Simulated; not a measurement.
The numbers below are computed, except where a source is named.
Mo3+, 39 electrons, occupied as [Ar] 3d10 4s1 4p6 4d3 5d1 (not the ground configuration). Code: a radial shooting solver on a logarithmic mesh with Libxc functionals. Model: scalar-relativistic Kohn-Sham, LDA (Slater exchange, VWN5 correlation), spin-polarised, spherical densities, finite nucleus; open shells are filled with parallel spins first (spin-orbit coupling, left out, can overturn this in heavy ions); Fermi nuclear charge, rms radius 4.4091 fm.

Normalised radial functions P(r) = r R(r), r in bohr:

```
   r/bohr * 4s up, o 4d up (the largest magnitude, 1.12, reaches the edge; | marks zero, & curves that meet)
 0.005999                             o   *
 0.006928                             o   *
 0.008001                             o   *
 0.009315                             o    *
  0.01076                             o    *
  0.01242                             o    *
  0.01446                             o     *
   0.0167                             o     *
  0.01929                             o     *
  0.02246                             o    *
  0.02594                             o    *
  0.02995                             o   *
  0.03487                             o  *
  0.04027                             |&
  0.04651                            *|o
  0.05414                          *  |o
  0.06253                        *    | o
  0.07221                      *      | o
  0.08407                    *        |  o
  0.09709                    *        |   o
   0.1121                    *        |    o
   0.1305                     *       |     o
   0.1507                        *    |      o
   0.1741                            *|        o
   0.2027                             |   *     o
   0.2341                             |        *o
   0.2703                             |          o *
   0.3147                             |         o    *
   0.3634                             |       o     *
   0.4197                             |     o   *
   0.4886                             | o*
   0.5643                       *   o |
   0.6517               *      o      |
   0.7587       *         o           |
   0.8762   *         o               |
    1.012  *      o                   |
    1.178    *   o                    |
    1.361        o*                   |
    1.571         o    *              |
    1.829            o       *        |
    2.112                o       *    |
     2.44                   o      *  |
     2.84                       o    *|
     3.28                         o   *
    3.788                           o *
     4.41                            o*
    5.093                             &
    5.882                             &
    6.847                             &
    7.908                             &
    9.133                             &
    10.63                             &
    12.28                             &
```

4s up: eigenvalue -107.50 eV, 3 radial nodes at r = 0.0446, 0.180, 0.513 bohr, <r> = 1.08 bohr, 90 % of the charge inside 1.57 bohr. 4d up: eigenvalue -41.926 eV, 1 radial node at r = 0.523 bohr, <r> = 1.50 bohr, 90 % of the charge inside 2.28 bohr.

Run time: the calculation behind this took 0.19 s of wall time on one thread (processor not recorded).
